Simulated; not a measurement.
Species: Es8+. Configuration: [Rn] 5f5. Method: scalar-relativistic Kohn-Sham, exchange-only LDA, spin-polarised, spherical densities, point nucleus; open shells are filled with parallel spins first (spin-orbit coupling, left out, can overturn this in heavy ions); computed with a radial shooting solver on a logarithmic mesh with Libxc functionals.

Normalised radial functions P(r) = r R(r), r in bohr:

| r | 5d up |
|---|---|
| 0.002148 | 0.0003 |
| 0.002461 | 0.0004 |
| 0.002842 | 0.0006 |
| 0.003283 | 0.0009 |
| 0.003791 | 0.0013 |
| 0.004378 | 0.0020 |
| 0.005056 | 0.0028 |
| 0.005839 | 0.0041 |
| 0.006744 | 0.0060 |
| 0.007788 | 0.0086 |
| 0.008995 | 0.0123 |
| 0.01039 | 0.0177 |
| 0.012 | 0.0251 |
| 0.01385 | 0.0355 |
| 0.016 | 0.0497 |
| 0.01848 | 0.0689 |
| 0.02134 | 0.0945 |
| 0.02465 | 0.1279 |
| 0.02846 | 0.1704 |
| 0.03287 | 0.2227 |
| 0.03796 | 0.2845 |
| 0.04384 | 0.3540 |
| 0.05023 | 0.4224 |
| 0.05801 | 0.4903 |
| 0.067 | 0.5420 |
| 0.07737 | 0.5623 |
| 0.08936 | 0.5341 |
| 0.1032 | 0.4422 |
| 0.1192 | 0.2782 |
| 0.1376 | 0.0475 |
| 0.159 | -0.2258 |
| 0.1836 | -0.4967 |
| 0.212 | -0.7050 |
| 0.2448 | -0.7881 |
| 0.2828 | -0.7002 |
| 0.3266 | -0.4307 |
| 0.3771 | -0.0149 |
| 0.4356 | 0.4689 |
| 0.503 | 0.9188 |
| 0.5809 | 1.2385 |
| 0.6709 | 1.3692 |
| 0.7748 | 1.3068 |
| 0.8948 | 1.0984 |
| 1.025 | 0.8346 |
| 1.184 | 0.5550 |
| 1.367 | 0.3254 |
| 1.579 | 0.1665 |
| 1.824 | 0.0733 |
| 2.106 | 0.0272 |
| 2.432 | 0.0083 |
| 2.809 | 0.0020 |
| 3.244 | 0.0004 |
| 3.747 | 0.0001 |
| 4.327 | 0.0000 |

5d up: eigenvalue -261.79 eV, 2 radial nodes at r = 0.141, 0.379 bohr, <r> = 0.742 bohr, 90 % of the charge inside 1.07 bohr.

Time and hardware: the run behind this took 0.37 s of wall time on one thread (processor not recorded).
